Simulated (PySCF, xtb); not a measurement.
C4H7BO, SMILES B1(OC=CC1)C.

GFN2-xTB (xtb) at its own geometry gives an orbital gap of 4.62 eV and a dipole moment of 0.96 D.

Coordinates come from a PBE0-D3(BJ)/def2-SVP optimisation. This is a generated structure with no PubChem entry under its InChIKey; it may be hypothetical. The values are those of a single conformer.

Problem. What does M06-2X/def2-TZVP run with PySCF give? (The exact figures need the calculation; the answer reports its results.)

Solution. gap 8.83 eV (levels -7.98 and 0.85 eV), dipole 1.03 D.
